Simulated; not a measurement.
Charge is removed step by step from the 1s1/2 level of Ts, starting from [Rn] 5f14 6d10 7s2 7p5. Calculated with a radial shooting solver on a logarithmic mesh with Libxc functionals: Dirac Kohn-Sham, PBEsol, spin-unpolarised, spherical densities, finite nucleus; open shells fill j = l - 1/2 first; Fermi nuclear charge, rms radius 6.13 fm (estimated from 0.836 A^(1/3) + 0.57 fm).

removed (e)  E - E(0) (eV)  eigenvalue (eV)  E minus straight line (eV)
0                    0.000          -216133                       0.000
0.1                  21626          -216383                    -111.655
0.2                  43277          -216632                    -198.401
0.3                  64952          -216880                    -260.267
0.4                  86653          -217129                    -297.286
0.5                 108378          -217376                    -309.496
0.6                 130128          -217624                    -296.936
0.7                 151903          -217871                    -259.653
0.8                 173702          -218117                    -197.697
0.9                 195526          -218363                    -111.124
1                   217375          -218608                       0.000

Removing the whole electron costs 217375 eV by Delta-SCF, against 216133 eV from minus the eigenvalue at the starting occupation. Slater's transition state (half an electron removed) gives 217376 eV. Integrating minus the eigenvalue over the occupation (Janak's theorem) gives 217375 eV. The mean slope of the eigenvalue, de/dn, is 2470 eV per electron.

Time and hardware: 11 timed runs behind this needed 0.19 to 0.22 s of wall time each (median 0.2 s), on one thread (processor not recorded).
